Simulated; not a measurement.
`[CH3][Ga]([F])[SiH3]` + `F[CH2][SnH2][SH]` → `[CH3][Ga]([SiH3])[SH]` + `F[CH2][SnH2][F]`  (redistribution)

Gas-phase electronic energies from the program, PBE0-D4/def2-TZVP geometries. CBS: MP2 limit from def2 TZ/QZ plus the TZ coupled-cluster correction, frozen cores. DFT in def2-TZVPP. B3LYP here is the variant with VWN-RPA as its local correlation; programs differ in this. def2 core potentials past Kr. For Ga, Sn outer-core shells are correlated without core-valence functions, which leaves a few kJ/mol of doubt a bond. Scalar relativity is left out up to krypton. One conformer a species, not always the lowest.

```
                species  B3LYP-D4 energy (Eh)
 `[CH3][Ga]([F])[SiH3]`           -2356.11496
     `F[CH2][SnH2][SH]`            -753.62291
`[CH3][Ga]([SiH3])[SH]`           -2655.04843
      `F[CH2][SnH2][F]`            -454.68826
```

(1) Work out ΔE.

Largest T1 diagnostic among the species: 0.014.

Results:

(1) ΔE = (-2655.04843) + (-454.68826) − (-2356.11496) − (-753.62291) = 0.00118 Eh = +3.1 kJ/mol. CCSD(T)/CBS gives +2.8 kJ/mol.

Wall times of runs on species here (8 to 11 atoms): PBE0-D4/def2-TZVPP single point (4 runs), 1.2 to 3.3 s each; CCSD(T)/def2-TZVPP single point (4 runs), 48 s to 2.5 min each. They ran on 2 to 4 threads of AMD EPYC 9B45 or Arm Neoverse V2 (where recorded). Some hosts were shared, and the program was a development build.
